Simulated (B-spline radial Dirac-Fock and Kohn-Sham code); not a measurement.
# Pu⁴⁺: photoemission with Ga Kα (9251.7 eV) photons

System: plutonium as Pu⁴⁺, [Rn] 5f4.

Method: independent-particle photoionisation in a Dirac-Hartree-Slater potential with a Latter tail, all multipoles, thresholds from Dirac-Fock ΔSCF. Computed with a B-spline atomic structure program. The asymmetry parameter β is from the dipole term alone. Kinetic energies are from the vacuum level. Open shells are spread statistically over j, without multiplet splitting.

```
subshell  electrons  binding (eV)  kinetic (eV)  σ (kb)     β
      3s          2        5992.4        3259.3    6.04  1.77
   3p1/2          2        5609.2        3642.5    9.04  1.54
   3p3/2          4        4625.3        4626.4    18.2  1.62
   3d3/2          4        4025.4        5226.3    15.5  1.31
   3d5/2          6        3830.7        5421.0    19.8  1.24
      4s          2        1617.9        7633.8    1.96  1.81
   4p1/2          2        1443.5        7808.2    2.56  1.67
   4p3/2          4        1181.9        8069.8    4.73  1.76
   4d3/2          4         904.3        8347.4    3.31  1.41
   4d5/2          6         856.5        8395.2    4.23  1.26
   4f5/2          6         489.4        8762.3   0.690  0.88
   4f7/2          8         477.2        8774.5   0.828  0.84
      5s          2         408.0        8843.7   0.534  1.82
   5p1/2          2         337.0        8914.7   0.641  1.69
   5p3/2          4         274.1        8977.6    1.15  1.78
   5d3/2          4         166.8        9084.9   0.663  1.42
   5d5/2          6         157.2        9094.5   0.837  1.26
   5f5/2       1.71         48.75        9202.9  0.0239  0.87
   5f7/2       2.29         47.62        9204.1  0.0283  0.83
      6s          2         98.80        9152.9   0.117  1.82
   6p1/2          2         74.96        9176.7   0.124  1.69
   6p3/2          4         63.01        9188.7   0.213  1.78
```

Branching ratios of the spin-orbit partners (statistical value in brackets): 3p 2.01 (2.00), 3d 1.28 (1.50), 4p 1.85 (2.00), 4d 1.28 (1.50), 4f 1.20 (1.33), 5p 1.79 (2.00), 5d 1.26 (1.50), 5f 1.18 (1.33), 6p 1.71 (2.00).
